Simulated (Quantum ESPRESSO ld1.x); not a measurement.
Lr LXXXIII, configuration [Ar] 3d3. Calculated with ld1.x of Quantum ESPRESSO 7.5: scalar-relativistic Kohn-Sham, LDA (Slater exchange, Perdew-Wang correlation), spin-polarised, spherical densities, point nucleus; open shells are filled with parallel spins first.

Unscreened Slater integrals over Kohn-Sham orbitals (eV). They are taken over the spin-up orbitals.

| integral | value |
|---|---|
| F0(3d,3d) | 220.00 |
| F2(3d,3d) | 113.84 |
| F4(3d,3d) | 73.684 |
| F0(3d,3p) | 205.47 |
| F2(3d,3p) | 98.451 |
| G1(3d,3p) | 105.06 |
| G3(3d,3p) | 70.451 |
| F0(3d,3s) | 210.45 |
| G2(3d,3s) | 89.617 |
| F0(3d,2p) | 278.13 |
| F2(3d,2p) | 84.197 |
| G1(3d,2p) | 79.828 |
| G3(3d,2p) | 45.894 |
| F0(3p,3p) | 197.53 |
| F2(3p,3p) | 97.824 |
| F0(3p,3s) | 201.16 |
| G1(3p,3s) | 130.62 |
| F0(3p,2p) | 262.57 |
| F2(3p,2p) | 67.557 |
| G0(3p,2p) | 27.733 |
| G2(3p,2p) | 30.555 |
| F0(3s,3s) | 205.53 |
| F0(3s,2p) | 267.41 |
| G1(3s,2p) | 29.049 |
| F0(2p,2p) | 539.63 |
| F2(2p,2p) | 252.04 |

Derived for the open shells (J is the average intra-shell exchange parameter used in DFT+U). 3d: Racah B = F2/49 - 5 F4/441 = 1.488 eV, C = 35 F4/441 = 5.848 eV, C/B = 3.93, F4/F2 = 0.647, J = (F2 + F4)/14 = 13.39 eV.

Cost: the run behind this took 0.71 s (wall time) on one thread (processor not recorded).
